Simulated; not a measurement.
The numbers below are computed, except where a source is named.
Species: Md41+. Configuration: [Kr] 4d10 4f14. Code: a radial shooting solver on a logarithmic mesh with Libxc functionals. Model: scalar-relativistic Kohn-Sham, BLYP, spin-polarised, spherical densities, finite nucleus; Fermi nuclear charge, rms radius 5.89 fm (estimated from 0.836 A^(1/3) + 0.57 fm).

Normalised radial functions P(r) = r R(r), r in bohr:

r	4p	4d
0.00165	0.0361	0.0004
0.002384	0.0636	0.0009
0.003417	0.1094	0.0024
0.004897	0.1851	0.0061
0.007019	0.3043	0.0154
0.01006	0.4775	0.0378
0.01442	0.6949	0.0899
0.02067	0.8918	0.2026
0.02986	0.9058	0.4263
0.0428	0.5027	0.7764
0.06135	-0.3822	1.1608
0.08794	-1.2305	1.2335
0.126	-0.9602	0.5104
0.1807	0.7229	-0.9520
0.259	2.1127	-2.0187
0.3741	1.6552	-1.6597
0.5363	0.5223	-0.6262
0.7686	0.0556	-0.0898

4p: eigenvalue -2844.2 eV, 2 radial nodes at r = 0.0534, 0.158 bohr, <r> = 0.295 bohr, 90 % of the charge inside 0.424 bohr. 4d: eigenvalue -2402.1 eV, 1 radial node at r = 0.145 bohr, <r> = 0.302 bohr, 90 % of the charge inside 0.442 bohr.

The calculation behind this needed 0.23 s (wall time) on one thread (processor not recorded).
